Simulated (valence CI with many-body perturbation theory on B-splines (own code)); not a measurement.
# E1 transitions of Rg VII

Calculated by relativistic CI+MBPT: five valence electrons over a frozen Dirac-Fock core [Rn] 5f14, a basis of 7 s, 7 p, 8 d, 6 f, 4 g, 1 h functions for each j, with the one-electron correlation potential Σ1 (screened to all orders), the two-electron term Σ2, the three-electron term Σ3, Breit, model QED; selected single and double excitations, second order for the rest, scaled by the run's own slope (own B-spline code, finite nucleus).

No measured levels were compared; by estimate terms of the open shell hold to 2 to 4 % of their energy, and close levels can change places; different configurations can be misplaced against each other by 1,000 to 8,000 cm⁻¹. Among the levels kept, up to 1600 cm⁻¹ of a level comes from second order outside the variational space, and about a tenth of that is noise between levels of different J, which matters for small intervals. The start configuration was taken from a lighter ion of the sequence.

Lines 151 to 200 of 556 in falling wavelength, among levels below 261290 cm⁻¹, chosen from the strongest by gf and those to the six lowest levels. Wavelengths and rates use the calculated energies, so an error of 2000 cm⁻¹ moves a line at 102.6 nm by 2.1 % and its rate by three times that or more. Electric multipoles are in the length gauge, E1 and E2 with the static RPA response of the core. Weak lines are less certain than strong ones. Lines between different terms over intervals too small for the method are left out, as are lines whose strength nearly cancels. Where a level lies close to another of its J and parity, the split of strength between their lines is uncertain. The highest levels of a list are the least certain.

Levels are named by their leading jj configuration (3d3/2^4 stands for four electrons in 3d with j = 3/2), which in mixed levels can hold well under half, so a name can repeat and another be missing. Letters in brackets count levels of one name in rising energy.

| λ vac (nm) | Upper | Lower | A (s⁻¹) | S (a.u.) |
| --- | --- | --- | --- | --- |
| 102.6 | (6d3/2 6d5/2^3 7p1/2) J=7/2 [b] | (6d3/2 6d5/2^3 7s) J=7/2 [a] | 1.49e+08 | 6.37e-01 |
| 102.5 | (6d3/2 6d5/2^3 7p1/2) J=9/2 [b] | (6d3/2 6d5/2^3 7s) J=11/2 [a] | 6.20e+08 | 3.30e+00 |
| 102.4 | (6d3/2^3 6d5/2 7p1/2) J=7/2 [b] | (6d3/2^3 6d5/2 7s) J=9/2 | 4.87e+08 | 2.06e+00 |
| 102.3 | (6d3/2^3 6d5/2 7p1/2) J=5/2 [a] | (6d3/2^2 6d5/2^3) J=5/2 [c] | 1.46e+08 | 4.63e-01 |
| 102.3 | (6d3/2 6d5/2^3 7p1/2) J=11/2 [b] | (6d3/2 6d5/2^3 7s) J=13/2 | 6.64e+08 | 4.21e+00 |
| 102.1 | (6d3/2 6d5/2^3 7p1/2) J=13/2 | (6d3/2 6d5/2^3 7s) J=11/2 [a] | 8.32e+07 | 6.11e-01 |
| 101.9 | (6d3/2^2 6d5/2^2 7p1/2) J=7/2 [b] | (6d3/2^2 6d5/2^2 7s) J=9/2 [a] | 1.13e+08 | 4.74e-01 |
| 101.4 | (6d3/2^2 6d5/2^2 7p1/2) J=11/2 [a] | (6d3/2^2 6d5/2^2 7s) J=9/2 [a] | 8.21e+07 | 5.06e-01 |
| 101.1 | (6d3/2^2 6d5/2^2 7p1/2) J=11/2 [b] | (6d3/2^2 6d5/2^2 7s) J=13/2 | 8.47e+08 | 5.19e+00 |
| 101.1 | (6d3/2^3 6d5/2 7p1/2) J=3/2 [a] | (6d3/2^2 6d5/2^3) J=3/2 [a] | 2.51e+08 | 5.12e-01 |
| 100.9 | (6d3/2^2 6d5/2^2 7p1/2) J=5/2 [d] | (6d3/2^2 6d5/2^2 7s) J=7/2 [b] | 1.51e+08 | 4.59e-01 |
| 100.6 | (6d3/2^3 6d5/2 7p1/2) J=5/2 [b] | (6d3/2^3 6d5/2 7s) J=7/2 [a] | 5.28e+08 | 1.59e+00 |
| 100.6 | (6d3/2^2 6d5/2^2 7p1/2) J=7/2 [b] | (6d3/2 6d5/2^4) J=9/2 | 1.64e+08 | 6.59e-01 |
| 99.87 | (6d3/2^4 7p1/2) J=1/2 | (6d3/2^3 6d5/2^2) J=1/2 | 4.76e+08 | 4.68e-01 |
| 99.52 | (6d3/2^2 6d5/2^2 7p1/2) J=9/2 [c] | (6d3/2^2 6d5/2^2 7s) J=11/2 [a] | 2.12e+08 | 1.03e+00 |
| 99.34 | (6d3/2^3 6d5/2 7p1/2) J=3/2 [b] | (6d3/2^2 6d5/2^3) J=5/2 [c] | 1.94e+08 | 3.76e-01 |
| 97.67 | (6d3/2^2 6d5/2^2 7p1/2) J=9/2 [c] | (6d3/2 6d5/2^4) J=7/2 [b] | 7.97e+07 | 3.66e-01 |
| 96.24 | (6d3/2 6d5/2^3 7p1/2) J=5/2 [a] | (6d3/2^2 6d5/2^2 7s) J=7/2 [d] | 1.33e+08 | 3.51e-01 |
| 96.13 | (6d3/2^2 6d5/2^2 7p1/2) J=7/2 [a] | (6d3/2^3 6d5/2 7s) J=7/2 [b] | 1.50e+08 | 5.28e-01 |
| 95.76 | (6d3/2^2 6d5/2^2 7p1/2) J=7/2 [e] | (6d3/2^2 6d5/2^2 7s) J=9/2 [b] | 1.25e+08 | 4.32e-01 |
| 94.79 | (6d3/2^2 6d5/2^2 7p1/2) J=9/2 [a] | (6d3/2^3 6d5/2 7s) J=7/2 [b] | 1.83e+08 | 7.68e-01 |
| 94.47 | (6d3/2^2 6d5/2^2 7p1/2) J=9/2 [d] | (6d3/2^2 6d5/2^2 7s) J=9/2 [b] | 1.29e+08 | 5.38e-01 |
| 94.45 | (6d3/2^2 6d5/2^2 7p1/2) J=7/2 [c] | (6d3/2^2 6d5/2^2 7s) J=9/2 [a] | 1.23e+08 | 4.10e-01 |
| 93.33 | (6d3/2^2 6d5/2 7s 7p1/2) J=9/2 [a] | (6d3/2 6d5/2^3 7s) J=11/2 [a] | 7.82e+07 | 3.14e-01 |
| 93.22 | (6d3/2^2 6d5/2^2 7p1/2) J=9/2 [c] | (6d3/2^2 6d5/2^2 7s) J=9/2 [a] | 8.10e+07 | 3.24e-01 |
| 91.47 | (6d3/2 6d5/2^3 7p1/2) J=7/2 [b] | (6d3/2^2 6d5/2^2 7s) J=7/2 [d] | 1.02e+08 | 3.09e-01 |
| 87.63 | (6d3/2 6d5/2^3 7p1/2) J=11/2 [a] | (6d3/2^2 6d5/2^2 7s) J=9/2 [c] | 7.41e+07 | 2.95e-01 |
| 86.45 | (6d3/2^2 6d5/2 7s 7p1/2) J=11/2 | (6d3/2 6d5/2^3 7s) J=11/2 [a] | 7.76e+07 | 2.97e-01 |
| 85.30 | (6d3/2 6d5/2^3 7p1/2) J=13/2 | (6d3/2^2 6d5/2^2 7s) J=11/2 [b] | 8.11e+07 | 3.48e-01 |
| 83.09 | (6d3/2 6d5/2^3 7p1/2) J=11/2 [b] | (6d3/2^2 6d5/2^2 7s) J=11/2 [b] | 8.05e+07 | 2.73e-01 |
| 80.72 | (6d3/2^3 6d5/2 7p1/2) J=1/2 | (6d3/2^3 6d5/2^2) J=3/2 [a] | 8.17e+07 | 4.24e-02 |
| 73.14 | (6d3/2^3 6d5/2 7p1/2) J=5/2 [a] | (6d3/2^3 6d5/2^2) J=7/2 [a] | 3.65e+07 | 4.23e-02 |
| 71.89 | (6d3/2^3 6d5/2 7p3/2) J=7/2 [a] | (6d3/2^2 6d5/2^3) J=5/2 [e] | 1.72e+08 | 2.53e-01 |
| 69.64 | (6d3/2^3 6d5/2 7p3/2) J=9/2 [a] | (6d3/2 6d5/2^4) J=7/2 [b] | 1.87e+08 | 3.11e-01 |
| 67.80 | (6d3/2^3 6d5/2 7p1/2) J=5/2 [b] | (6d3/2^3 6d5/2^2) J=7/2 [a] | 1.14e+08 | 1.06e-01 |
| 67.47 | (6d3/2^3 6d5/2 7p3/2) J=3/2 [b] | (6d3/2^2 6d5/2^3) J=3/2 [c] | 3.77e+08 | 2.28e-01 |
| 66.70 | (6d3/2^3 6d5/2 7p1/2) J=7/2 [a] | (6d3/2^3 6d5/2^2) J=5/2 [a] | 4.01e+07 | 4.70e-02 |
| 65.50 | (6d3/2^3 6d5/2 7p3/2) J=3/2 [a] | (6d3/2^3 6d5/2 7s) J=1/2 | 1.32e+09 | 7.33e-01 |
| 64.47 | (6d3/2 6d5/2^3 7p1/2) J=11/2 [b] | (6d3/2^2 6d5/2^3) J=9/2 [c] | 3.18e+08 | 5.05e-01 |
| 64.15 | (6d3/2^3 6d5/2 7p3/2) J=5/2 [c] | (6d3/2^3 6d5/2 7s) J=5/2 [b] | 6.75e+08 | 5.28e-01 |
| 63.96 | (6d3/2^3 6d5/2 7p3/2) J=1/2 [a] | (6d3/2^3 6d5/2 7s) J=1/2 | 1.55e+09 | 4.01e-01 |
| 63.91 | (6d3/2^3 6d5/2 7p3/2) J=7/2 [c] | (6d3/2^2 6d5/2^3) J=5/2 [d] | 2.75e+08 | 2.83e-01 |
| 63.82 | (6d3/2^3 6d5/2 7p1/2) J=7/2 [b] | (6d3/2^3 6d5/2^2) J=5/2 [a] | 7.73e+07 | 7.93e-02 |
| 63.69 | (6d3/2^2 6d5/2^2 7p1/2) J=1/2 [a] | (6d3/2^3 6d5/2^2) J=1/2 | 1.97e+08 | 5.02e-02 |
| 63.15 | (6d3/2^3 6d5/2 7p3/2) J=5/2 [c] | (6d3/2^3 6d5/2 7s) J=7/2 [b] | 5.92e+08 | 4.42e-01 |
| 63.06 | (6d3/2 6d5/2^3 7p1/2) J=7/2 [d] | (6d3/2^3 6d5/2 7s) J=5/2 [b] | 3.98e+08 | 3.94e-01 |
| 63.02 | (6d3/2^3 6d5/2 7p3/2) J=5/2 [b] | (6d3/2^3 6d5/2 7s) J=3/2 [b] | 9.12e+08 | 6.76e-01 |
| 63.01 | (6d3/2 6d5/2^3 7p1/2) J=3/2 [a] | (6d3/2^2 6d5/2^3) J=3/2 [b] | 4.39e+08 | 2.17e-01 |
| 63.00 | (6d3/2^3 6d5/2 7p3/2) J=3/2 [b] | (6d3/2^3 6d5/2 7s) J=3/2 [b] | 1.15e+09 | 5.65e-01 |
| 62.90 | (6d3/2^3 6d5/2 7p1/2) J=3/2 [a] | (6d3/2^4 6d5/2) J=5/2 | 2.79e+08 | 1.37e-01 |

Cost: the run behind this took 16 min of wall time on one thread of Intel Xeon at 2.3 GHz. The host was shared, so the time is rough.
